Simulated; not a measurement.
Hf2+, 70 electrons, occupied as [Kr] 4d10 4f14 5s2 5p5 5d2 6d1 (not the ground configuration).

Calculated with a radial shooting solver on a logarithmic mesh with Libxc functionals: Dirac Kohn-Sham, SOGGA, spin-unpolarised, spherical densities, finite nucleus; open shells are shared between the two j in proportion to 2j + 1; Fermi nuclear charge, rms radius 5.347 fm.

Energy parts (hartree):
| part | energy |
|---|---|
| total | -15087.9241 |
| kinetic | 16869.4625 |
| electron-nucleus | -37513.5834 |
| Hartree | 5859.9137 |
| exchange-correlation | -303.7168 |

Orbitals (lengths in bohr, moments of r in powers of bohr):
orbital     occ.  eigenvalue (hartree)      <r^2>
1s1/2          2             -2395.280  0.0004955
2s1/2          2             -410.1591   0.007588
2p1/2          2             -391.8951   0.005434
2p3/2          4             -348.1205   0.006640
3s1/2          2             -94.13433    0.04972
3p1/2          2             -86.01278    0.04573
3p3/2          4             -76.63268    0.05239
3d3/2          4             -62.84102    0.04081
3d5/2          6             -60.79434    0.04264
4s1/2          2             -19.67494     0.2480
4p1/2          2             -16.34489     0.2568
4p3/2          4             -14.19688     0.2935
4d3/2          4              -8.71379     0.3246
4d5/2          6              -8.32041     0.3387
4f5/2          6              -1.55227     0.5632
4f7/2          8              -1.48769     0.5844
5s1/2          2              -3.33657      1.425
5p1/2    1.66667              -2.37895      1.751
5p3/2    3.33333              -2.07964      2.040
5d3/2        0.8              -0.85419      4.098
5d5/2        1.2              -0.82691      4.308
5f5/2          0              -0.22868      33.59
5f7/2          0              -0.22836      33.73
6s1/2          0              -0.77697      8.920
6p1/2          0              -0.57287      12.83
6p3/2          0              -0.53370      14.66
6d3/2        0.4              -0.31049      30.26
6d5/2        0.6              -0.30658      30.96

The highest occupied level is 6d5/2 at -8.343 eV. The configuration is held as typed, so some empty levels lie below it. Summed over all electrons, <r^2> = 66.14 bohr^2, which gives a Langevin (diamagnetic) susceptibility term of -52.4 x 10^-6 cm^3/mol. The density falls to 0.001 e/bohr^3 at r = 4.72 bohr. The electron density at the nucleus is 1.207e+06 e/bohr^3.

Cost: the run behind this needed 0.19 s (wall time) on one thread (processor not recorded).
